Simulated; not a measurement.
Reactions of CH6GeOS, SMILES `C[O][GeH2][SH]`.

Isolated molecules relaxed with PBE0-D4/def2-TZVP; ΔE leaves out vibrations. CCSD(T)/CBS adds triple-zeta CCSD(T) − MP2 to the extrapolated MP2 energy (def2 sets, frozen cores). This one scheme is used for every species. Functionals use def2-TZVPP. B3LYP here is the variant with VWN-RPA as its local correlation; programs differ in this. Elements past krypton have def2 core potentials. For Ge, Sb, Sn outer-core shells are correlated without core-valence functions, which leaves a few kJ/mol of doubt a bond. Scalar relativity is left out up to krypton. One conformer a species, not always the lowest.

```
                                                                               reaction  B3LYP-D4 (kJ/mol)  ωB97X-V (kJ/mol)  PBE-D4 (kJ/mol)  HF/CBS(def2) (kJ/mol)
`C[O][GeH2][SH]` + `C[O][SnH]([CH3])[NH2]` → `[CH3][GeH2][SH]` + `C[O][SnH]([NH2])[O]C`                 10                 9               10                      8
        `C[O][GeH2][SH]` + `[F][Al]([SH])[Cl]` → `C[S][Al]([F])[Cl]` + `[OH][GeH2][SH]`                -31               -31              -35                    -26
                                      `C[O][GeH2][SH]` + HCl → `[SH][GeH2][Cl]` + CH₃OH                -39               -39              -42                    -47
              `C[O][GeH2][SH]` + `[NH2][SbH][OH]` → `C[O][SbH][NH2]` + `[OH][GeH2][SH]`                 -3                -3               -4                     -2
                                      `C[O][GeH2][SH]` + H₂S → `[SH][GeH2][SH]` + CH₃OH                -10                -7              -17                     -7
```

Problem. Give the CCSD(T)/CBS values in the same order. (An estimate is asked.)

Solution. Computed: 6, -35, -37, -3, -11 kJ/mol.

Largest T1 diagnostic: 0.014, for `[NH2][SbH][OH]`.

Wall times of runs on species here (2 to 15 atoms): PBE-D4/def2-TZVPP single point (14 runs), 0.2 to 8.5 s each on 2 to 4 threads, plus one NVIDIA H100 GPU for 2 of the runs; PBE0-D4/def2-TZVP vibrational analysis (10 runs), 1.5 s to 2.6 min each on 2 to 4 threads. They ran on various AMD EPYC and Arm Neoverse processors (where recorded). Some hosts and some GPUs were shared, so the times are rough. The program was a development build.
